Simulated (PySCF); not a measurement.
Si(F)(OMe) (CH₃FOSi), SMILES F[Si]OC (connectivity only; charge and spin as stated), neutral, multiplicity 1. Heavy atoms are numbered as in [Si:1]([F:2])[O:3][CH3:4]. Hydrogens are named by the atom that carries them.

Coordinates come from a TPSSh-D3(BJ)/def2-SVP optimisation. Other conformers were not sampled.

Level of theory: M06-2X/def2-TZVPD in PySCF.

ESP charges are fitted to the potential on shells at 1.4 to 2.0 van der Waals radii. Atomic charges (e), one atom of each kind:

```json
[
 {"atom": "Si1", "IAO": "0.95", "ESP fit": "0.23", "meta-Löwdin": "0.88"},
 {"atom": "F2", "IAO": "-0.56", "ESP fit": "-0.19", "meta-Löwdin": "-0.53"},
 {"atom": "O3", "IAO": "-0.63", "ESP fit": "-0.24", "meta-Löwdin": "-0.59"},
 {"atom": "C4 (CH3)", "IAO": "-0.20", "ESP fit": "-0.06", "meta-Löwdin": "-0.11"},
 {"atom": "H on C4", "IAO": "0.14", "ESP fit": "0.09", "meta-Löwdin": "0.11"}
]
```
